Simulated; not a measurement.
Reactions of `N=C=CN`.

Gas-phase electronic energies from the program, PBE0-D4/def2-TZVP geometries. CCSD(T)/CBS adds triple-zeta CCSD(T) − MP2 to the extrapolated MP2 energy (def2 sets, frozen cores). This one scheme is used for every species, atoms too. No spin–orbit coupling; open shells (•) take unrestricted orbitals. Spin–orbit coupling would lower the free atoms: a little for C. Each species was taken in one conformer, which may not be the lowest.

Task: Order these by ΔE at CCSD(T)/CBS, lowest first. (An estimate is asked.)
A. `N=C=CN` → `NC#CN`
B. `N=C=CN` → `NC1=CN1`
C. `N=C=CN` + CH₃OH → `COC=C=N` + NH₃
D. `N=C=CN` → 2 C• + 4 H• + 2 N•
E. `N=C=CN` → `C=NC=N`
F. `N=C=CN` + `[OH][AlH2]` → `N=C=C[O][AlH2]` + NH₃

Result: E (-49.3 kJ/mol), C (+9.4 kJ/mol), F (+22.3 kJ/mol), A (+38.7 kJ/mol), B (+163.5 kJ/mol), D (+3133.1 kJ/mol).

Largest T1 diagnostic: 0.015, for `N=C=C[O][AlH2]`.

Wall times of runs on species here: PBE0-D4/def2-TZVP vibrational analysis (9 runs), 7.5 s to 2.4 min each. They ran on 2 threads of various AMD EPYC and Arm Neoverse processors (where recorded). Some shared hosts; development build.
